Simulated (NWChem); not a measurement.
System: CH5NOSi2; SMILES [SiH3][Si@H]1N=CO1

NWChem printed, in part:

```
             Northwest Computational Chemistry Package (NWChem) 7.3.0
             --------------------------------------------------------

                             Geometry "geometry" -> ""
                             -------------------------

 Output coordinates in angstroms (scale by  1.889725989 to convert to a.u.)

  No.       Tag          Charge          X              Y              Z
 ---- ---------------- ---------- -------------- -------------- --------------
    1 Si                  14.0000    -0.00900600     2.00541500     0.26510300
    2 Si                  14.0000     0.10269300    -0.16279100    -0.62555100
    3 N                    7.0000     1.11784300    -1.36499600     0.21926500
    4 C                    6.0000    -0.01502500    -1.89800500     0.51866500
    5 O                    8.0000    -1.12554600    -1.24278200     0.01916700
    6 H                    1.0000    -0.11343100     1.92979700     1.74482800
    7 H                    1.0000     1.21873800     2.75741900    -0.11018100
    8 H                    1.0000    -1.19709000     2.71552600    -0.28106800
    9 H                    1.0000     0.14627800    -0.20688400    -2.11118500
   10 H                    1.0000    -0.20655800    -2.79367100     1.11492600

 Effective nuclear repulsion energy (a.u.)     273.2074725860

  pbe96 is a nonlocal functional; adding pw91lda local functional.
                              NWChem Property Module
                              ----------------------

                                 NWChem DFT Module
                                 -----------------

 Summary of "ao basis" -> "ao basis" (spherical)
 ------------------------------------------------------------------------------
       Tag                 Description            Shells   Functions and Types
 ---------------- ------------------------------  ------  ---------------------
 Si                         6-31+g*                 10       22   5s4p1d
 N                          6-31+g*                  8       18   4s3p1d
 C                          6-31+g*                  8       18   4s3p1d
 O                          6-31+g*                  8       18   4s3p1d
 H                          6-31+g*                  2        2   2s

            General Information
            -------------------
          SCF calculation type: DFT
          Wavefunction type:  closed shell.
          No. of atoms     :    10
          No. of electrons :    54
           Alpha electrons :    27
            Beta electrons :    27
          Charge           :     0
          Spin multiplicity:     1
          Use of symmetry is: off; symmetry adaption is: off
          Maximum number of iterations: 150
          AO basis - number of functions:   108
                     number of shells:    54
          Convergence on energy requested:  1.00D-06
          Convergence on density requested:  1.00D-05
          Convergence on gradient requested:  5.00D-04

              XC Information
              --------------
          PerdewBurkeErnzerhof Exchange Functional  1.000
            Perdew 1991 LDA Correlation Functional  1.000 local
           PerdewBurkeErnz. Correlation Functional  1.000 non-local

             Grid Information
             ----------------
          Grid used for XC integration:  medium
          Radial quadrature: Mura-Knowles
          Angular quadrature: Lebedev.
          Tag              B.-S. Rad. Rad. Pts. Rad. Cut. Ang. Pts.
          ---              ---------- --------- --------- ---------
          Si                  1.10       88          14.0       590
          N                   0.65       49          13.0       434
          C                   0.70       49          15.0       434
          O                   0.60       49          13.0       434
          H                   0.35       45          14.0       434
          Grid pruning is: on
          Number of quadrature shells:   548
          Spatial weights used:  Erf1

      Superposition of Atomic Density Guess
      -------------------------------------

 Sum of atomic energies:        -746.84259449

      Non-variational initial energy
      ------------------------------

 Total energy =    -749.029227
 1-e energy   =   -1574.439889
 2-e energy   =     552.203189
 HOMO         =      -0.313549
 LUMO         =      -0.005485

   convergence    iter        energy       DeltaE   RMS-Dens  Diis-err
 ---------------- ----- ----------------- --------- --------- ---------
 d= 0,ls=0.0,diis     1   -749.4109614668 -1.02D+03  2.57D-02  1.10D+00
 d= 0,ls=0.0,diis     2   -749.0750875172  3.36D-01  1.65D-02  4.11D+00
 d= 0,ls=0.0,diis     3   -749.5293859704 -4.54D-01  4.96D-03  1.37D-01
 d= 0,ls=0.0,diis     4   -749.5228561195  6.53D-03  2.91D-03  2.15D-01
 d= 0,ls=0.0,diis     5   -749.5454266530 -2.26D-02  6.92D-04  4.15D-03
  Resetting Diis
 d= 0,ls=0.0,diis     6   -749.5459276124 -5.01D-04  1.97D-04  1.56D-04
 d= 0,ls=0.0,diis     7   -749.5459539196 -2.63D-05  9.84D-05  1.21D-05
 d= 0,ls=0.0,diis     8   -749.5459513535  2.57D-06  5.63D-05  3.08D-05
 d= 0,ls=0.0,diis     9   -749.5459556732 -4.32D-06  1.11D-05  1.36D-06
 d= 0,ls=0.0,diis    10   -749.5459558121 -1.39D-07  4.30D-06  1.99D-07

         Total DFT energy =     -749.545955812087
      One electron energy =    -1577.668851567394
           Coulomb energy =      619.018054933565
    Exchange-Corr. energy =      -64.102631764263
 Nuclear repulsion energy =      273.207472586006

 Numeric. integr. density =       53.999995428068

                       DFT Final Molecular Orbital Analysis
                       ------------------------------------

 Vector   25  Occ=2.000000D+00  E=-2.811609D-01
              MO Center= -1.1D-02,  5.2D-01, -1.7D-01, r^2= 4.0D+00
   Bfn.  Coefficient  Atom+Function         Bfn.  Coefficient  Atom+Function
  ----- ------------  ---------------      ----- ------------  ---------------
     8      0.360925   1 Si py               30     -0.323032   2 Si py
    84      0.202979   5 O  py              106      0.181466   9 H  s
    31     -0.175764   2 Si pz               67      0.149938   4 C  pz
     9      0.147254   1 Si pz                4     -0.142220   1 Si py
    88      0.132394   5 O  py              105      0.130832   9 H  s

 Vector   26  Occ=2.000000D+00  E=-2.515088D-01
              MO Center=  2.8D-02, -1.3D+00,  1.4D-01, r^2= 2.1D+00
   Bfn.  Coefficient  Atom+Function         Bfn.  Coefficient  Atom+Function
  ----- ------------  ---------------      ----- ------------  ---------------
    85     -0.373572   5 O  pz               49      0.345520   3 N  pz
    89     -0.265921   5 O  pz               84     -0.240849   5 O  py
    48      0.238733   3 N  py               53      0.235401   3 N  pz
    88     -0.173258   5 O  py               52      0.163506   3 N  py
    67      0.157498   4 C  pz               66      0.103226   4 C  py

 Vector   27  Occ=2.000000D+00  E=-2.378875D-01
              MO Center=  6.8D-01, -1.3D+00,  2.1D-01, r^2= 2.3D+00
   Bfn.  Coefficient  Atom+Function         Bfn.  Coefficient  Atom+Function
  ----- ------------  ---------------      ----- ------------  ---------------
    47      0.411148   3 N  px               83      0.319742   5 O  px
    50      0.257915   3 N  s                87      0.233883   5 O  px
    51      0.218552   3 N  px               48     -0.213107   3 N  py
    29     -0.175126   2 Si px               49      0.172699   3 N  pz
    30      0.164252   2 Si py               46      0.134827   3 N  s

 Vector   28  Occ=0.000000D+00  E=-7.372222D-02
              MO Center=  6.6D-02,  3.6D-01, -6.0D-01, r^2= 4.2D+00
   Bfn.  Coefficient  Atom+Function         Bfn.  Coefficient  Atom+Function
  ----- ------------  ---------------      ----- ------------  ---------------
    33      0.882180   2 Si px               90      0.738227   5 O  s
    54     -0.558983   3 N  s                29      0.453553   2 Si px
   102     -0.321996   7 H  s                37      0.312683   2 Si px
    50     -0.283514   3 N  s               104      0.282524   8 H  s
    11      0.263290   1 Si px               86      0.264077   5 O  s

 Vector   29  Occ=0.000000D+00  E=-5.305687D-02
              MO Center=  1.8D-01, -1.1D+00,  2.7D-01, r^2= 4.2D+00
   Bfn.  Coefficient  Atom+Function         Bfn.  Coefficient  Atom+Function
  ----- ------------  ---------------      ----- ------------  ---------------
    36      0.897387   2 Si s                10     -0.471708   1 Si s
    35      0.460217   2 Si pz               67     -0.402230   4 C  pz
    71     -0.391027   4 C  pz               32      0.360332   2 Si s
    14     -0.305132   1 Si s                70     -0.293702   4 C  py
   106      0.292203   9 H  s                49      0.279969   3 N  pz

 Vector   30  Occ=0.000000D+00  E=-3.345474D-02
              MO Center=  7.3D-02,  7.2D-01, -2.7D-01, r^2= 6.6D+00
   Bfn.  Coefficient  Atom+Function         Bfn.  Coefficient  Atom+Function
  ----- ------------  ---------------      ----- ------------  ---------------
    36      1.517695   2 Si s                72     -1.217860   4 C  s
    34     -0.990098   2 Si py               10      0.743707   1 Si s
    38     -0.726887   2 Si py               54     -0.618326   3 N  s
   100     -0.561095   6 H  s                12     -0.504452   1 Si py
    35      0.473592   2 Si pz               39      0.360418   2 Si pz

     Multipole analysis of the density
     ---------------------------------

     L   x y z        total         alpha         beta         nuclear
     -   - - -        -----         -----         ----         -------
     0   0 0 0     -0.000000    -27.000000    -27.000000     54.000000

     1   1 0 0     -0.299730     -0.045872     -0.045872     -0.207987
     1   0 1 0      0.545786      0.921386      0.921386     -1.296985
     1   0 0 1     -0.182094     -0.196143     -0.196143      0.210192

     2   2 0 0    -38.234412    -58.447569    -58.447569     78.660726
     2   1 1 0      1.570147     -0.342407     -0.342407      2.254961
     2   1 0 1     -0.833262     -0.467963     -0.467963      0.102664
     2   0 2 0    -32.070019   -248.576848   -248.576848    465.083676
     2   0 1 1     -1.184271     -1.125272     -1.125272      1.066273
     2   0 0 2    -32.611549    -47.109055    -47.109055     61.606560

 *** CALLING NEW AORESP DRIVER FOR CLOSED AND OPEN SHELLS ***
 Entering AOResponse driver routine

--------------------------------------------------------------------------------

          -----------------------------------------------
          Solving response equations for perturbing field
          -----------------------------------------------

 number of frequencies:     1
 frequency in a.u.:  0.0000000E+00
 Perturbing field: electric
 Using El. Dipole Length Gauge

 Setting up CPKS with frequency omega =      0.00000000 a.u.

 STATIC response

                                NWChem CPHF Module
                                ------------------

  scftype          =     RHF
  nclosed          =       27
  nopen            =        0
  variables        =     2187
  # of vectors     =        3
  tolerance        = 0.10D-03
  level shift      = 0.00D+00
  max iterations   =       50
  max subspace     =       30

 SCF residual:    1.2085509141344616E-004

Iterative solution of linear equations
  No. of variables     2187
  No. of equations        3
  Maximum subspace       30
        Iterations       50
       Convergence  1.0D-04

   iter   nsub   residual    time
   ----  ------  --------  ---------
     1      3    1.16D+01      51.2
     2      6    6.20D+00      63.1
     3      9    4.88D-01      76.3
     4     12    1.36D-01      89.3
     5     15    1.80D-02     102.3
     6     18    2.68D-03     112.3
     7     21    3.93D-04     120.8
     8     24    3.45D-05     132.7

 Electric Dipole Response Matrix (nonzero elements):

              1        2        3
    1   63.1966  -0.2398  -0.4411
    2   -0.2398  91.1664  -3.0711
    3   -0.4411  -3.0711  64.9979

 ------------------------------------------
 average:        73.12031 + I       0.00000

 DFT Linear Response polarizability / au
 Frequency  =       0.0000000 / au
              X              Y              Z
 -----------------------------------------------
 X      63.1966490     -0.2397508     -0.4410992
 Y      -0.2397536     91.1664237     -3.0711153
 Z      -0.4410948     -3.0711379     64.9978661
 -----------------------------------------------
 Eigenvalues =      63.0584545     91.5232552     64.7792291
 Isotropic   =      73.1203129
 Anisotropic =      27.6446096
 -----------------------------------------------

 Magnetic Dipole Response Matrix (nonzero elements):

 Exiting AOResponse driver routine
```

Level: PBE/6-31+G* (spherical d). Structure relaxed at the B3LYP/6-31G* (spherical d) level.

### Question
Which NWChem input produces such a log?

### Answer
This is not unique; one that fits is the input that was run:
```
start job
memory heap 200 mb stack 900 mb global 1100 mb
geometry units angstroms noautosym nocenter noautoz
  Si    -0.009006     2.005415     0.265103
  Si     0.102693    -0.162791    -0.625551
  N      1.117843    -1.364996     0.219265
  C     -0.015025    -1.898005     0.518665
  O     -1.125546    -1.242782     0.019167
  H     -0.113431     1.929797     1.744828
  H      1.218738     2.757419    -0.110181
  H     -1.197090     2.715526    -0.281068
  H      0.146278    -0.206884    -2.111185
  H     -0.206558    -2.793671     1.114926
end
basis spherical
  * library 6-31+g*
end
dft
  xc xpbe96 cpbe96
  iterations 150
end
property
  response 1 0.0
end
task dft property
```
